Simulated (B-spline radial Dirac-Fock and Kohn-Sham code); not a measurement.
Model: Dirac-Fock ΔSCF + Breit + QED. Program: a radial finite-basis atomic code. Free neutral atoms.

Q: Order these X-ray lines by photon energy, lowest first.
A. At Kβ2'
B. Bk Kα2
C. At Kα2
D. Pt Kα2
E. No Kα1
F. Rn Kβ2''

A: D (65117.0 eV), C (78942.2 eV), A (94960.8 eV), F (97436.8 eV), B (107179.0 eV), E (127349.7 eV).

Values without a named source are computed, but for edge energies of neutral atoms, which are taken from tables.
